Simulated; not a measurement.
Series Al-XY, Y = chloro, computed as singlets and as triplets. All species are isolated molecules in the gas phase. One relaxed conformer stands for each flexible species; it need not be the lowest. Strings in code marks are SMILES.

Quantity: adiabatic spin-state energy, in kJ/mol. The restricted reference of `[SiH3][Al-][Cl]` is unstable towards unrestricted orbitals.

Starting species: `[Al-]([Cl])[SiH3]` (charge -1, multiplicity 1). Species formed or compared: `[SiH3][Al-][Cl]`: multiplicity 3 minus multiplicity 1 (charge -1, multiplicity 3), with this geometry (Å):

```xyz
6

Si    -0.7203    -0.0467     0.0310
Al     1.5677    -0.6245     0.6373
Cl     3.1965     0.4762    -0.4002
H     -1.6592    -0.8968     0.8430
H     -1.2076     1.3624     0.2815
H     -1.1772    -0.2707    -1.3927
```

Estimate the adiabatic spin-state energy that frozen-core SC-NEVPT2@CASSCF(6e,6o)/aug-cc-pVTZ // PBE0-D3(BJ)/def2-TZVPD returns for this input.

94.0 kJ/mol.
